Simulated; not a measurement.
trans-V(NHMe2)2Cl4 (C₄H₁₄Cl₄N₂V), 25 atoms. Hardware: 2 threads of AMD EPYC 7R13 on a shared host and a share (18 GiB) of an NVIDIA H100 80GB HBM3.

Correlated methods freeze 31 core orbitals; core or outer-core shells of V are correlated, in sets that lack core-valence functions. Single mean-field runs in def2-TZVP are fitted with def2-universal-jkfit.

Task: How many basis functions does each of these runs have, and roughly what does it cost? r2SCAN-D4/def2-SVP, charge 0 doublet, relaxation, 6 steps; PBE0-D4/def2-SVP, charge 0 doublet, energy, from earlier orbitals; MP2/def2-TZVP, charge 0 doublet, energy, from earlier orbitals; PBE-D4/def2-SVP, charge 0 doublet, energy, from earlier orbitals; HF/STO-3G, charge 0 doublet, energy; PBE0-D4/def2-TZVP, charge 0 doublet, energy, from earlier orbitals; PBE0-D4/def2-SVP, charge 0 doublet, energy with a search over starts; r2SCAN-D4/def2-TZVP, charge 0 doublet, energy, from earlier orbitals; PBE-D4/def2-TZVP, charge 0 doublet, energy and forces, from earlier orbitals; B3LYP-D4/def2-TZVP, charge 0 doublet, energy, from earlier orbitals; RPA@PBE/def2-TZVP, charge 0 doublet, energy, from earlier orbitals.

Result: Other jobs shared the machine, so times can vary by a factor of up to 3.

```csv
run,functions,fitting or Cholesky vectors,wall time,peak host memory (GiB)
"HF/STO-3G, charge 0 doublet, energy",98,1318,1.8 s,0.78
"PBE-D4/def2-SVP, charge 0 doublet, energy, from earlier orbitals",257,2950,3.3 s,1
"B3LYP-D4/def2-TZVP, charge 0 doublet, energy, from earlier orbitals",463,1482,4.3 s,1.1
"PBE0-D4/def2-TZVP, charge 0 doublet, energy, from earlier orbitals",463,1482,4.7 s,1.1
"PBE-D4/def2-TZVP, charge 0 doublet, energy and forces, from earlier orbitals",463,1482,4.7 s,1.1
"r2SCAN-D4/def2-TZVP, charge 0 doublet, energy, from earlier orbitals",463,1482,5.5 s,1.3
"PBE0-D4/def2-SVP, charge 0 doublet, energy, from earlier orbitals",257,2598,6 s,0.99
"RPA@PBE/def2-TZVP, charge 0 doublet, energy, from earlier orbitals",463,3117,7 s,2.7
"MP2/def2-TZVP, charge 0 doublet, energy, from earlier orbitals",463,3117,7 s,1.1
"PBE0-D4/def2-SVP, charge 0 doublet, energy with a search over starts",257,2598,7.5 s,0.99
"r2SCAN-D4/def2-SVP, charge 0 doublet, relaxation, 6 steps",257,2950,27 s,1
```
